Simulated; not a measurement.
Species: Np+. Configuration: [Rn] 5f2 6d2 7s2 (not the ground configuration).

Calculated with a radial shooting solver on a logarithmic mesh with Libxc functionals: non-relativistic Kohn-Sham, LDA (Slater exchange, Perdew-Wang correlation), spin-unpolarised, spherical densities, point nucleus; relativity is left out, which matters for an element this heavy.

Energy parts (hartree):
part                       energy
total                 -26324.2844
kinetic                26317.0819
electron-nucleus      -62389.0484
Hartree                10179.3582
exchange-correlation    -431.6760

Orbitals (lengths in bohr, moments of r in powers of bohr; <r^-3> diverges for s and p1/2):
orbital	occ.	eigenvalue (hartree)	<r^2>	<r^-3>
1s	2	-3774.049	0.0003534	-
2s	2	-656.6371	0.005422	-
2p	6	-635.6909	0.003978	29090
3s	2	-166.6088	0.03263	-
3p	6	-156.3104	0.02974	6597
3d	10	-137.0087	0.02247	1202
4s	2	-42.77027	0.1464	-
4p	6	-38.00184	0.1467	1710
4d	10	-29.09113	0.1452	286.4
4f	14	-16.73069	0.1360	74.02
5s	2	-9.91179	0.6116	-
5p	6	-8.04651	0.6650	417.3
5d	10	-4.77211	0.8202	58.73
6s	2	-1.85280	2.840	-
6p	6	-1.29509	3.503	76.30
5f	2	-1.02669	1.581	8.565
6d	2	-0.48446	6.689	6.635
7s	2	-0.35981	16.44	-

The highest occupied level is 7s at -9.791 eV. The electron density at the nucleus is 5.801e+05 e/bohr^3. The density falls to 0.001 e/bohr^3 at r = 5.15 bohr. Virial ratio -V/T = 2.00027. Summed over all electrons, <r^2> = 94.57 bohr^2, which gives a Langevin (diamagnetic) susceptibility term of -74.9 x 10^-6 cm^3/mol.

Time and hardware: the run behind this took 0.16 s of wall time on one thread (processor not recorded).
